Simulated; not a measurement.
Np6+, 87 electrons, occupied as [Rn] 5f1 (the NIST ground configuration). Method: scalar-relativistic Kohn-Sham, LDA (Slater exchange, Perdew-Wang correlation), spin-polarised, spherical densities, finite nucleus; open shells are filled with parallel spins first (spin-orbit coupling, left out, can overturn this in heavy ions); Fermi nuclear charge, rms radius 5.7436 fm; computed with a radial shooting solver on a logarithmic mesh with Libxc functionals.

Unscreened Slater integrals over Kohn-Sham orbitals (eV). They are taken over the spin-up orbitals. Empty in this configuration: 6d.

| integral | value |
|---|---|
| F0(5f,5f) | 21.059 |
| F2(5f,5f) | 10.764 |
| F4(5f,5f) | 7.1145 |
| F6(5f,5f) | 5.2521 |
| F0(5f,6p) | 17.153 |
| F2(5f,6p) | 7.8576 |
| G2(5f,6p) | 4.9516 |
| G4(5f,6p) | 3.7696 |
| F0(5f,6s) | 19.104 |
| G3(5f,6s) | 6.0512 |
| F0(5f,5d) | 23.990 |
| F2(5f,5d) | 11.700 |
| F4(5f,5d) | 7.6179 |
| G1(5f,5d) | 14.017 |
| G3(5f,5d) | 8.7095 |
| G5(5f,5d) | 6.2342 |
| F0(5f,6d) | 14.309 |
| F2(5f,6d) | 5.4439 |
| F4(5f,6d) | 3.0479 |
| G1(5f,6d) | 2.6934 |
| G3(5f,6d) | 2.2661 |
| G5(5f,6d) | 1.7906 |
| F0(6p,6p) | 15.305 |
| F2(6p,6p) | 8.4492 |
| F0(6p,6s) | 16.406 |
| G1(6p,6s) | 10.442 |
| F0(6p,5d) | 18.396 |
| F2(6p,5d) | 6.5469 |
| G1(6p,5d) | 1.9617 |
| G3(6p,5d) | 1.9079 |
| F0(6p,6d) | 13.307 |
| F2(6p,6d) | 6.8580 |
| G1(6p,6d) | 7.7398 |
| G3(6p,6d) | 4.9687 |
| F0(6s,6s) | 17.942 |
| F0(6s,5d) | 20.931 |
| G2(6s,5d) | 3.7016 |
| F0(6s,6d) | 13.902 |
| G2(6s,6d) | 4.2732 |
| F0(5d,5d) | 28.774 |
| F2(5d,5d) | 15.279 |
| F4(5d,5d) | 10.430 |
| F0(5d,6d) | 15.027 |
| F2(5d,6d) | 4.1772 |
| F4(5d,6d) | 1.9701 |
| G0(5d,6d) | 0.82387 |
| G2(5d,6d) | 1.0968 |
| G4(5d,6d) | 0.95374 |
| F0(6d,6d) | 12.072 |
| F2(6d,6d) | 6.6334 |
| F4(6d,6d) | 4.5679 |

Derived for the open shells (J is the average intra-shell exchange parameter used in DFT+U). 5f: F4/F2 = 0.661, F6/F2 = 0.488, J = (286 F2 + 195 F4 + 250 F6)/6435 = 0.8980 eV.

Cost: the calculation behind this took 0.35 s (wall time) on one thread (processor not recorded).
